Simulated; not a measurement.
`[AlH2][SiH2]BC[SiH3]` + H₂S → `[SiH3]CBS` + `[AlH2][SiH3]`  (cleavage of the B–Si bond)

Isolated molecules relaxed with PBE0-D4/def2-TZVP; ΔE leaves out vibrations. CCSD(T)/CBS adds triple-zeta CCSD(T) − MP2 to the extrapolated MP2 energy (def2 sets, frozen cores). This one scheme is used for every species. Functionals use def2-TZVPP. B3LYP here is the variant with VWN-RPA as its local correlation; programs differ in this. One conformer a species, not always the lowest.

`[AlH2][SiH2]BC[SiH3]`:

Cartesian coordinates in Å:
```
Al -2.201 2.036 -1.430
Si -1.215 1.032 0.587
B 0.612 0.510 -0.027
C 0.946 -0.898 -0.542
Si 1.573 -1.846 0.979
H -2.219 3.609 -1.654
H -2.792 1.094 -2.567
H -1.222 2.027 1.697
H -2.056 -0.139 0.978
H 1.479 1.341 -0.004
H 1.770 -0.946 -1.261
H 0.097 -1.493 -0.894
H 0.480 -2.020 1.969
H 2.050 -3.183 0.541
H 2.699 -1.125 1.627
```

H₂S:

```xyz
3

S     0.336   -0.139    0.502
H     0.119   -0.753   -0.671
H    -0.455    0.892    0.169
```

`[SiH3]CBS`:

Cartesian coordinates in Å:
```
Si -0.575 0.312 -1.344
C -0.644 -0.026 0.511
B 0.725 0.318 1.141
S 2.073 -0.829 1.350
H 0.366 -0.636 -1.997
H -1.925 0.135 -1.942
H -0.115 1.700 -1.610
H -0.937 -1.075 0.623
H -1.443 0.611 0.903
H 0.997 1.432 1.482
H 1.478 -1.942 0.884
```

`[AlH2][SiH3]`:

Cartesian coordinates in Å:
```
Al -1.226 -0.640 0.264
Si 0.924 0.455 -0.196
H -1.337 -2.216 0.432
H -2.542 0.241 0.396
H 0.860 1.222 -1.475
H 1.256 1.436 0.879
H 2.064 -0.498 -0.300
```

```
             level  ΔE (kcal/mol)  difference from CCSD(T)/CBS
            PBE-D4          -21.7                          1.4
         r2SCAN-D4          -23.0                          0.1
          B3LYP-D4          -23.2                         -0.1
           ωB97X-V          -23.7                         -0.6
            B2PLYP          -24.5                         -1.4
               PBE          -22.3                          0.8
     HF/def2-TZVPP          -26.3                         -3.2
    MP2/def2-TZVPP          -24.8                         -1.7
SCS-MP2/def2-TZVPP          -24.9                         -1.8
CCSD(T)/def2-TZVPP          -23.4                         -0.3
     HF/def2-QZVPP          -26.1                         -3.0
    MP2/def2-QZVPP          -24.6                         -1.5
SCS-MP2/def2-QZVPP          -24.8                         -1.7
      HF/CBS(def2)          -26.1                         -3.0
     MP2/CBS(def2)          -24.5                         -1.4
    CCSD/CBS(def2)          -23.3                         -0.2
       CCSD(T)/CBS          -23.1                            0
```

Largest T1 diagnostic among the species: 0.014.

The D4 term adds +1.0 kcal/mol with B3LYP and +0.7 kcal/mol with PBE0; it sums over pairs of atoms, weighted by their polarisabilities, and B3LYP, whose exchange is more repulsive, gets the larger term. In def2-TZVPP, CCSD(T) changes the Hartree–Fock value by +2.9 kcal/mol (the triples alone add +0.2 kcal/mol) and MP2 changes it by +1.5 kcal/mol.

CCSD(T)/CBS has its own doubt, a few kJ/mol and more with outer-core shells, so smaller differences from it don't rank the levels.

Wall times of runs on species here (3 to 15 atoms): PBE-D4/def2-TZVPP single point (4 runs), 0.2 to 4.2 s each on 2 to 4 threads; r2SCAN-D4/def2-TZVPP single point (4 runs), 0.45 to 8 s each on 2 to 4 threads; CCSD(T)/def2-QZVPP single point (2 runs), 3.9 to 8 s each on 2 threads, plus one NVIDIA H100 GPU for one of the runs; wB97X-V/def2-TZVPP single point (4 runs), 0.45 to 13 s each on 2 to 4 threads; MP2/def2-QZVPP single point (2 runs), 34 to 36 s each on 2 to 4 threads; CCSD(T)/def2-TZVPP single point (4 runs), 0.3 s to 17 min each on 2 to 4 threads. They ran on Arm Neoverse V1 or Arm Neoverse V2 (where recorded). Some hosts and some GPUs were shared, and the program was a development build.
